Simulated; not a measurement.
Mean bond length (Å) of eight silicon and germanium compounds: PBE-D3(BJ) beside PBE0-D3(BJ), computed with an electronic-structure code for isolated molecules in the bases named; differences from unrounded values. The eight are the first of their class met in an unordered collection, after screening for sound electronic states; none was chosen by its value. Each level has its own optimised geometry.

```tsv
molecule	basis	PBE0-D3(BJ)	PBE-D3(BJ)	difference
Si(H)(Cl)2(OMe) (CH4Cl2OSi), SMILES CO[SiH](Cl)Cl	def2-SVP	1.491	1.504	0.013
C2H4ClFSi2, SMILES C#C[Si@H](F)[SiH2]Cl	def2-SVP	1.626	…	…
C3H4F2Si, SMILES FC([SiH3])(F)C#C	def2-SVP	1.431	1.442	0.011
C2H4ClNSi, SMILES Cl[Si@H]1C=NC1	def2-SVP	1.490	1.502	0.013
Ge(H)(F)(NH2)2 (FGeH5N2), SMILES [NH2][GeH]([F])[NH2]	def2-SVP	1.370	…	…
CH6ClGeN, SMILES [Cl][Ge@@H]([NH2])[CH3]	def2-SVP	1.423	…	…
Si(H)(F)(Br)(OMe) (CH₄BrFOSi), SMILES CO[SiH](F)Br	def2-SVP	1.455	1.468	0.013
FH₆NOSi₂, SMILES N[Si@@](F)([SiH3])O	def2-SVP	1.480	1.492	0.012
```

Complete the blanks. (An estimate is asked for; the answer gives what the named calculation found.)


- CH6ClGeN, SMILES [Cl][Ge@@H]([NH2])[CH3], PBE-D3(BJ): 1.436
- CH6ClGeN, SMILES [Cl][Ge@@H]([NH2])[CH3], difference: 0.013
- C2H4ClFSi2, SMILES C#C[Si@H](F)[SiH2]Cl, PBE-D3(BJ): 1.637
- C2H4ClFSi2, SMILES C#C[Si@H](F)[SiH2]Cl, difference: 0.011
- Ge(H)(F)(NH2)2 (FGeH5N2), SMILES [NH2][GeH]([F])[NH2], PBE-D3(BJ): 1.385
- Ge(H)(F)(NH2)2 (FGeH5N2), SMILES [NH2][GeH]([F])[NH2], difference: 0.015

PBE-D3(BJ) lies below PBE0-D3(BJ) in 0 and above it in 8 of the eight; the mean signed difference is 0.013 and the largest 0.015 Å.
